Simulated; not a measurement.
The input:
Input:
```yaml
crystal:
  periodic: [false, false, false]
  atoms:
    - {symbol: Se, position_ang: [0.00000000, 0.00000000, 0.00000000]}
basis:
  gaussian:
    orbitals: def2-SVP
hamiltonian:
  xc: revpbe
total_charge: 1
magnetization: {spin_polarized: true, initial_magnetization: 3}
accuracy: high
```

What does this run give for the total energy, number of basis functions, <S^2>?


```json
{
  "total_energy": "-2400.6467 Eh",
  "number_of_basis_functions": "32",
  "<S^2>": "3.750"
}
```
